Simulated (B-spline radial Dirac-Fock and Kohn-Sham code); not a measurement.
# Core and valence levels of Cf⁴⁺

System: californium as Cf⁴⁺, [Rn] 5f8; nuclear rms radius 5.8435 fm (A = 251).

The run's input, task.json:

```json
{"items": [{
  "Z": 98,
  "q": 4,
  "cfg": [[1, 0, 2], [2, 0, 2], [2, 1, 6], [3, 0, 2], [3, 1, 6], [3, 2, 10], [4, 0, 2], [4, 1, 6], [4, 2, 10], [4, 3, 14], [5, 0, 2], [5, 1, 6], [5, 2, 10], [5, 3, 8], [6, 0, 2], [6, 1, 6]],
  "A": 251,
  "rrms": 5.8435,
  "do": ["binding"]
}]}
```

Command: `python xray_run.py task.json out`

The computed values come from a radial finite-basis atomic code: Dirac-Fock (average of configuration) total-energy differences with a finite nucleus, the Breit interaction including its frequency dependence, and self-energy and vacuum-polarisation corrections. Electron correlation is not included. Energies are counted from the vacuum level.

All terms are in eV, carry their sign (relaxation lowers the binding energy) and add up to the binding energy; ⟨r⟩ is the mean radius of the orbital in the initial state.

```tsv
subshell	−ε (Koopmans)	relaxation	Gaunt	retardation	QED	binding energy	⟨r⟩ (bohr)
1s	136022.6	-110.68	-664.74	64.75	-321.64	134990.3	0.012
2s	26274.0	-66.16	-83.72	6.68	-55.53	26075.3	0.051
2p1/2	25369.7	-72.50	-140.29	12.61	-6.17	25163.4	0.041
2p3/2	20098.5	-65.02	-85.66	21.18	-7.66	19961.4	0.052
3s	6891.3	-37.83	-17.07	1.41	-13.02	6824.8	0.133
3p1/2	6478.4	-39.62	-28.35	2.03	-1.85	6410.7	0.125
3p3/2	5232.5	-35.49	-16.78	4.38	-2.11	5182.5	0.145
3d3/2	4592.3	-39.47	-12.60	1.27	0.85	4542.3	0.125
3d5/2	4350.9	-38.16	-8.89	1.38	0.27	4305.6	0.130
4s	1902.5	-18.06	-4.07	0.34	-3.54	1877.2	0.289
4p1/2	1711.3	-18.31	-6.85	0.46	-0.42	1686.2	0.286
4p3/2	1372.2	-16.14	-3.64	1.08	-0.51	1353.0	0.323
4d3/2	1070.4	-16.57	-2.17	0.18	0.26	1052.1	0.317
4d5/2	1009.2	-15.96	-1.26	0.22	0.11	992.3	0.328
4f5/2	611.3	-17.11	-0.03	-0.11	0.25	594.3	0.313
4f7/2	594.7	-16.77	0.39	-0.10	0.19	578.4	0.318
5s	486.5	-7.35	-0.94	0.07	-0.92	477.3	0.593
5p1/2	406.4	-7.04	-1.55	0.09	-0.08	397.8	0.613
5p3/2	320.7	-5.84	-0.72	0.25	-0.10	314.3	0.689
5d3/2	200.4	-5.06	-0.28	0.01	0.08	195.1	0.758
5d5/2	187.2	-4.72	-0.09	0.02	0.04	182.5	0.785
5f	56.82	-2.64	0.15	-0.03	0.04	54.35	1.082
6s	111.5	-1.29	-0.18	0.01	-0.20	109.8	1.291
6p1/2	84.30	-1.12	-0.27	0.01	-0.01	82.91	1.404
6p3/2	68.11	-0.71	-0.11	0.04	-0.01	67.32	1.613
```

For the deepest level, K (1s), the Breit terms make up -0.444 % of the binding energy, QED -0.238 % and orbital relaxation -0.082 %.

Spin-orbit splittings: 2p 5202.0 eV, 3p 1228.2 eV, 3d 236.8 eV, 4p 333.2 eV, 4d 59.80 eV, 4f 15.85 eV, 5p 83.49 eV, 5d 12.65 eV.

Going to the tabulated ground configuration of the next ion removes an electron from O6,7 (5f), computed at 54.35 eV. NIST lists 51.9 ± 1.9 eV as the ionisation energy of this species (theoretical), -2.45 eV from the computed value. Where a p, d or f shell is open in either ion the computed value averages over both j values and all terms, while the table refers to the lowest levels; that difference holds spin-orbit splitting (largest in heavy or highly charged ions), term energies where several electrons share open shells, and correlation, and it can reach 10 % or more.
